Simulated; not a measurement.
Results of a calculation; reference values are marked as such.
Isoelectronic series with 54 electrons, all held in the configuration [Xe], which need not be the ground one along the series. Level of theory: scalar-relativistic Kohn-Sham, r2SCAN, spin-polarised, spherical densities, finite nucleus; meta-GGA in the generalised Kohn-Sham scheme; Fermi nuclear charge, rms radius of each element as measured or else 0.836 A^(1/3) + 0.57 fm (a radial shooting solver on a logarithmic mesh with Libxc functionals). Total energies (hartree) and orbital eigenvalues (eV):

ion    E (hartree)         5p         5s         4d         4p
Xe     -7448.02891    -8.5850   -20.4218   -60.6357  -144.6779
La3+    -8492.6746   -45.2628   -62.6122  -128.8191  -227.4071
Nd6+    -9616.4719   -95.4893  -118.7271  -216.7241  -330.6109
Eu9+   -10820.6893  -157.6627  -187.2741  -322.2752  -452.2524
Dy12+  -12106.9682  -231.1878  -267.7874  -444.6667  -591.6010
Tm15+  -13477.1754  -315.7893  -360.1269  -583.4931  -748.3494
Hf18+  -14933.2828  -411.3380  -464.3073  -738.5290  -922.3872
Re21+  -16477.7264  -517.7834  -580.4446  -909.6438  -1113.711
Pt24+  -18113.0112  -635.1256  -708.7213  -1096.766  -1322.389
Tl27+  -19842.0592  -763.3983  -849.3827  -1299.860  -1548.536
Po30+  -21668.0143  -902.6609  -1002.726  -1518.920  -1792.307
Fr33+  -23594.3958  -1052.993  -1169.104  -1753.957  -2053.884
Th36+  -25625.4394  -1214.489  -1348.940  -2004.995  -2333.478
Np39+  -27766.2297  -1387.258  -1542.740  -2272.068  -2631.318
Cm42+  -30020.9538  -1571.428  -1751.015  -2555.228  -2947.668
Es45+  -32396.1852  -1767.130  -1974.438  -2854.526  -3282.799
No48+  -34898.3423  -1974.515  -2213.731  -3170.022  -3637.013
Db51+  -37535.0267  -2193.742  -2469.736  -3501.783  -4010.630
Hs54+  -40316.2727  -2424.978  -2743.507  -3849.871  -4403.982

Timing: 19 timed runs behind this took 0.16 to 0.24 s of wall time each (median 0.2 s), on one thread (processor not recorded).
